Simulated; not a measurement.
Input (wB97X-V/def2-TZVP):

Input:
```yaml
crystal:
  periodic: [false, false, false]
  atoms:
    - {symbol: C, position_ang: [-2.03547556, 0.94955622, 0.71038592]}
    - {symbol: C, position_ang: [-0.90105500, -0.06931218, 0.59700011]}
    - {symbol: C, position_ang: [-1.40801579, -1.36764907, -0.03507420]}
    - {symbol: C, position_ang: [0.27823015, 0.53577642, -0.17267887]}
    - {symbol: C, position_ang: [1.51620223, -0.33898805, -0.21774298]}
    - {symbol: O, position_ang: [2.56000232, 0.41141247, -0.83792778]}
    - {symbol: H, position_ang: [-2.41792305, 1.21308519, -0.27958611]}
    - {symbol: H, position_ang: [-1.69666404, 1.86910913, 1.19169335]}
    - {symbol: H, position_ang: [-2.86817573, 0.55016869, 1.29295441]}
    - {symbol: H, position_ang: [-0.55537761, -0.30021669, 1.61213747]}
    - {symbol: H, position_ang: [-2.27217484, -1.75345977, 0.50955945]}
    - {symbol: H, position_ang: [-1.71679935, -1.19598663, -1.07023674]}
    - {symbol: H, position_ang: [-0.64668718, -2.14879443, -0.03953189]}
    - {symbol: H, position_ang: [-0.03040691, 0.76416450, -1.19804411]}
    - {symbol: H, position_ang: [0.56082980, 1.48654128, 0.28768705]}
    - {symbol: H, position_ang: [1.80252784, -0.62818616, 0.80260964]}
    - {symbol: H, position_ang: [1.32152264, -1.25712694, -0.78288409]}
    - {symbol: H, position_ang: [3.33999389, -0.14689819, -0.91427607]}
basis:
  gaussian:
    orbitals: def2-TZVP
hamiltonian:
  xc: {name: wB97X-V}
relax: {f_tol: 0.003, max_steps: 100}
```

End of the output:

```
integrals: 0.28 GiB planned
1579 factors; their error is unknown
integrals: 0.32 GiB planned
513 factors; integrals over basis functions are off by at most 3.7e-7 eV
0.39 GiB of the device are held for the grids
1.69 GiB of device memory are held for the factors and their scratch space
mean field: 1.78 GiB planned
mean field -7428.81238027 eV, -273.0038195452 hartree, gradient 2.0e-5 eV, S^2 0.000000; 1 other end points of the search recorded, 0 dependent functions left out
the calculation of the forces begins
reference -7428.81237800 eV, -273.0038194616 hartree; 25, 25 occupied and 233, 233 virtual orbitals, 1579 factors
Total energy: -7428.81237800 eV, -273.0038194616 hartree
Atom 0 at    -2.037966     0.948257     0.704661 Å, force    -0.000357    -0.001009    -0.000622 eV/Å
Atom 1 at    -0.897738    -0.065356     0.605042 Å, force     0.001406     0.000109     0.000977 eV/Å
Atom 2 at    -1.396365    -1.367294    -0.026153 Å, force    -0.000886     0.000827     0.000020 eV/Å
Atom 3 at     0.277973     0.542228    -0.166261 Å, force    -0.000528    -0.000185     0.000112 eV/Å
Atom 4 at     1.508535    -0.343858    -0.229380 Å, force     0.001487     0.001041    -0.001042 eV/Å
Atom 5 at     2.557770     0.413360    -0.823227 Å, force    -0.001017    -0.000840     0.000799 eV/Å
Atom 6 at    -2.418763     1.197101    -0.292728 Å, force    -0.000327     0.000341    -0.000131 eV/Å
Atom 7 at    -1.703990     1.877493     1.176662 Å, force     0.000171    -0.000502    -0.000080 eV/Å
Atom 8 at    -2.871765     0.549692     1.291065 Å, force     0.000034     0.000108    -0.000130 eV/Å
Atom 9 at    -0.553216    -0.289944     1.624924 Å, force     0.000308    -0.000145     0.000520 eV/Å
Atom 10 at    -2.272721    -1.747408     0.508204 Å, force     0.000021    -0.000111    -0.000130 eV/Å
Atom 11 at    -1.687835    -1.200006    -1.070030 Å, force    -0.000113    -0.000232    -0.000251 eV/Å
Atom 12 at    -0.634997    -2.152347    -0.011589 Å, force    -0.000287     0.000513     0.000197 eV/Å
Atom 13 at    -0.037276     0.784656    -1.189613 Å, force     0.000102     0.000116    -0.000261 eV/Å
Atom 14 at     0.573623     1.487164     0.304687 Å, force    -0.000001     0.000058    -0.000114 eV/Å
Atom 15 at     1.788127    -0.663186     0.786790 Å, force    -0.000010    -0.000036     0.000121 eV/Å
Atom 16 at     1.307141    -1.245844    -0.822954 Å, force     0.000182     0.000031     0.000066 eV/Å
Atom 17 at     3.330017    -0.151513    -0.914055 Å, force    -0.000184    -0.000082    -0.000052 eV/Å
Dipole moment:     0.021882    -0.310054     0.105179 e Å
```
